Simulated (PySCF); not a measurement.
CCl$_{2}$F, charge +1, singlet, geometry from GFN2-xTB (a state made from the parent by changing its charge), with bond 1-2 at 1.8 times its length; CASSCF(6,8)/6-31G (PySCF).

PySCF was given this input:
```python
from pyscf import gto, scf, mcscf
import numpy

mol = gto.M(
    atom='''
F    -0.07453400    2.60206525   -0.03446868
C    -0.00783671    0.27358813   -0.00362413
Cl    1.47350497   -0.42079550    0.04394870
Cl   -1.44697337   -0.50545200   -0.03167901
''',
    basis='6-31g',
    charge=1,
    verbose=4,
)

mf = scf.RHF(mol)
mf.kernel()
mc = mcscf.CASSCF(mf, 8, 6)
mc.fix_spin_(ss=0.0)
mc.kernel()
occ = numpy.linalg.eigvalsh(mc.fcisolver.make_rdm1(mc.ci, mc.ncas, mc.nelecas))[::-1]
ss = mc.fcisolver.spin_square(mc.ci, mc.ncas, mc.nelecas)[0]
print('natural occupations', occ.round(4), ' <S^2>', round(ss, 4))
```

What the program printed (banner, timings and long lists left out):

```
PySCF version 2.14.0

[INPUT] verbose = 4
[INPUT] num. atoms = 4
[INPUT] num. electrons = 48
[INPUT] charge = 1
[INPUT] spin (= nelec alpha-beta = 2S) = 0
[INPUT] symmetry False subgroup None
[INPUT] Mole.unit = angstrom
[INPUT] Symbol           X                Y                Z      unit          X                Y                Z       unit  Magmom
[...]
nuclear repulsion = 178.215702606121
number of shells = 24
number of NR pGTOs = 136
number of NR cGTOs = 44
basis = 6-31g
ecp = {}

******** <class 'pyscf.scf.hf.RHF'> ********
method = RHF
initial guess = minao
damping factor = 0
level_shift factor = 0
DIIS = <class 'pyscf.scf.diis.CDIIS'>
diis_start_cycle = 1
diis_space = 8
diis_damp = 0
SCF conv_tol = 1e-09
SCF conv_tol_grad = None
SCF max_cycles = 50
direct_scf = True
direct_scf_tol = 1e-13
Set gradient conv threshold to 3.16228e-05
Initial guess from minao.
init E= -1056.25637513062
[...]
cycle= 1 E= -1055.00899531259  delta_E= 1.25  |g|= 1.15  |ddm|= 2.09
[...]
cycle= 2 E= -1050.98759161275  delta_E= 4.02  |g|= 3.29  |ddm|=  3.5
[...]
cycle= 3 E= -1055.37521179505  delta_E= -4.39  |g|= 0.609  |ddm|= 3.17
[...]
cycle= 4 E= -1055.4763034575  delta_E= -0.101  |g|= 0.27  |ddm|= 0.589
[...]
cycle= 5 E= -1055.51643092136  delta_E= -0.0401  |g|= 0.0915  |ddm|= 0.345
[...]
cycle= 6 E= -1055.52483566877  delta_E= -0.0084  |g|= 0.115  |ddm|= 0.26
[...]
cycle= 7 E= -1055.52716816411  delta_E= -0.00233  |g|= 0.0781  |ddm|= 0.13
[...]
cycle= 8 E= -1055.52827666433  delta_E= -0.00111  |g|= 0.00974  |ddm|= 0.0618
[...]
cycle= 9 E= -1055.5283211609  delta_E= -4.45e-05  |g|= 0.00304  |ddm|= 0.0176
[...]
cycle= 10 E= -1055.52832572014  delta_E= -4.56e-06  |g|= 0.000424  |ddm|= 0.00626
[...]
cycle= 11 E= -1055.52832594488  delta_E= -2.25e-07  |g|= 7.48e-05  |ddm|= 0.00172
[...]
cycle= 12 E= -1055.52832594949  delta_E= -4.61e-09  |g|= 1.68e-05  |ddm|= 0.000245
[...]
cycle= 13 E= -1055.52832594962  delta_E= -1.33e-10  |g|= 3.98e-06  |ddm|= 4.42e-05
[...]
Extra cycle  E= -1055.52832594963  delta_E= -9.32e-12  |g|= 1.87e-06  |ddm|= 1.08e-05
converged SCF energy = -1055.52832594963

******** <class 'pyscf.mcscf.mc1step.CASSCF'> ********
CAS (3e+3e, 8o), ncore = 21, nvir = 15
max_cycle_macro = 50
max_cycle_micro = 4
conv_tol = 1e-07
conv_tol_grad = None
orbital rotation max_stepsize = 0.02
orbital rotation threshold for CI restart = 0.01
augmented hessian ah_max_cycle = 30
augmented hessian ah_conv_tol = 1e-12
augmented hessian ah_linear dependence = 1e-14
[...]
CASCI E = -1055.63446771575  S^2 = 0.0000000
[...]
               |grad[o]|=0.0153  |grad[c]|=0.016  |ddm|=0.00653  |maxRot[o]|=0.163
macro iter   5 ( 21 JK    4 micro), CASSCF E = -1055.70280686831  dE = -5.17091990e-03  S^2 = 0.0000000
               |grad[o]|=0.0122  |grad[c]|=0.023  |ddm|=0.0269  |maxRot[o]|=0.172
macro iter   6 ( 21 JK    4 micro), CASSCF E = -1055.70821518585  dE = -5.40831754e-03  S^2 = 0.0000000
               |grad[o]|=0.0188  |grad[c]|=0.0157  |ddm|=0.0206  |maxRot[o]|=0.182
macro iter   7 ( 21 JK    4 micro), CASSCF E = -1055.71377156347  dE = -5.55637762e-03  S^2 = 0.0000000
               |grad[o]|=0.0199  |grad[c]|=0.00738  |ddm|=0.0224  |maxRot[o]|=0.279
macro iter   8 ( 21 JK    4 micro), CASSCF E = -1055.71900453012  dE = -5.23296665e-03  S^2 = 0.0000000
               |grad[o]|=0.0188  |grad[c]|=0.00727  |ddm|=0.0191  |maxRot[o]|=0.281
macro iter   9 ( 21 JK    4 micro), CASSCF E = -1055.72205097747  dE = -3.04644735e-03  S^2 = 0.0000000
               |grad[o]|=0.0144  |grad[c]|=0.0108  |ddm|=0.0111  |maxRot[o]|=0.153
macro iter  10 ( 19 JK    4 micro), CASSCF E = -1055.72334049003  dE = -1.28951256e-03  S^2 = 0.0000000
               |grad[o]|=0.00813  |grad[c]|=0.00849  |ddm|=0.00681  |maxRot[o]|=0.126
macro iter  11 ( 17 JK    4 micro), CASSCF E = -1055.72370012292  dE = -3.59632885e-04  S^2 = 0.0000000
               |grad[o]|=0.00521  |grad[c]|=0.00578  |ddm|=0.00842  |maxRot[o]|=0.0555
macro iter  12 ( 19 JK    4 micro), CASSCF E = -1055.72377284927  dE = -7.27263584e-05  S^2 = 0.0000000
               |grad[o]|=0.00265  |grad[c]|=0.00114  |ddm|=0.00324  |maxRot[o]|=0.0272
macro iter  13 ( 14 JK    3 micro), CASSCF E = -1055.72377715127  dE = -4.30199498e-06  S^2 = 0.0000000
               |grad[o]|=0.000585  |grad[c]|=0.000178  |ddm|=0.00139  |maxRot[o]|=0.0122
macro iter  14 (  4 JK    1 micro), CASSCF E = -1055.72377722219  dE = -7.09180767e-08  S^2 = 0.0000000
               |grad[o]|=9.71e-05  |grad[c]|=0.000112  |ddm|=4e-05  |maxRot[o]|=0.00104
1-step CASSCF converged in  14 macro (262 JK  52 micro) steps
CASSCF canonicalization
Density matrix diagonal elements [1.96310245 1.93963973 1.46520234 0.52583484 0.06213341 0.02110295
 0.01867938 0.0043049 ]
CASSCF energy = -1055.72377722219
CASCI E = -1055.72377722219  E(CI) = -10.7915480823053  S^2 = 0.0000000
natural occupations [1.9637e+00 1.9485e+00 1.4663e+00 5.3060e-01 5.3300e-02 3.3300e-02
 3.2000e-03 1.0000e-03]  <S^2> 0.0
```
